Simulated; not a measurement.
Task: Coulomb parameter of the 3d shell of the zinc ion Zn2+ in the model configuration [Ar] 3d9 4p1, as a second difference U = [E(n + 1) + E(n - 1) - 2 E(n)] / (1)^2 with all orbitals relaxed. "Bare": the charge of the atom changes with n. "Screened": the 4p shell takes up the change at fixed total charge, which measures U(3d,3d) + U(4p,4p) - 2 U(3d,4p). All-electron calculation, scalar-relativistic Kohn-Sham, PBE, spin-unpolarised, spherical densities, finite nucleus; Fermi nuclear charge, rms radius 3.9283 fm. Program: a radial shooting solver on a logarithmic mesh with Libxc functionals. Estimate both.

Result: U(bare) = 19.536 eV, U(screened by 4p) = 6.561 eV, against the Slater integral F0(3d,3d) = 30.497 eV with frozen orbitals.

Cost: 5 timed runs behind this needed 0.08 to 0.1 s of wall time each (median 0.09 s), on one thread (processor not recorded).
